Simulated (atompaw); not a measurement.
Scattering properties, PAW (atompaw) potential for Np

Np (Z = 93), PAW, made with atompaw 4.2.0.5 (PBE, scalar-relativistic). Core [Xe] 4f14 5d10, reference 5f4 6s2 6p6 6d1 7s0 7p0 (charge +2). Waves: 6s (bound); 7s (bound, empty); 6p (bound); 7p (bound, empty); 6d (bound); 6d channel at -0.6 Ry; 5f (bound); 5f channel at 0.05 Ry. Local part: troulliermartins scheme with l = 4 at 0 Ry, radius 2.90 bohr. Core correction: smooth core density matched at 2.35 bohr. Augmentation charge: besselshape compensation charge, radius 2.75 bohr; PAW radius 3.00 bohr; waves and projectors: bloechl.

The phase is arctan(r·u′/u) with u = r·R(r), unwrapped; energies in Ry, scanned from -7 to 5 Ry. A pole is an energy at which the radial function vanishes at the test radius. The pseudo phase is shifted by a multiple of π to meet the all-electron one at the reference energy, and phase errors are pseudo minus all-electron; the curves can meet again beyond the range given. Levels narrower than the energy grid can be missing from the lists of poles.

Task: For each channel, where are the poles, and over which energies does the pseudopotential scatter like the atom?

Result:

```tsv
channel	radius (bohr)	reference energy (Ry)	poles, all-electron	poles, pseudo	unbroken range about the reference energy with phases within 0.05 rad	phase error 1 Ry above the reference energy (rad)
s	3.02	-1.11	-4.60, 1.37	-4.60, 1.04, 3.67	below 1.3	-0.011
p	3.02	-0.75	-2.53, 3.16	-2.53, 2.72	below 3.2	-0.021
d	3.02	-1.05	-0.16	-0.19, -0.04	below -0.1	-3.108
f	3.02	-1.29	-1.20, 2.87	-1.20, 3.11	below 4.0	+0.000
```

Phases in the d channel:

```tsv
E (Ry)	all-electron	pseudo
-7.00	1.433	1.431
-6.52	1.427	1.425
-6.04	1.419	1.418
-5.56	1.411	1.409
-5.08	1.401	1.399
-4.60	1.389	1.387
-4.12	1.373	1.371
-3.64	1.353	1.351
-3.16	1.324	1.322
-2.68	1.279	1.277
-2.20	1.198	1.196
-1.72	0.987	0.985
-1.24	-0.106	-0.107
-0.76	-1.303	-1.303
-0.28	-1.539	-1.540
0.20	-1.643	-4.773
0.68	-1.723	-4.844
1.16	-1.814	-4.910
1.64	-1.968	-4.993
2.12	-2.375	-5.120
2.60	-3.588	-5.369
3.08	-4.270	-5.975
3.56	-4.476	-6.879
4.04	-4.570	-7.329
4.52	-4.626	-7.519
5.00	-4.664	-7.617
```

Run time: the atompaw run behind this took 8.9 s on one thread (processor not recorded).
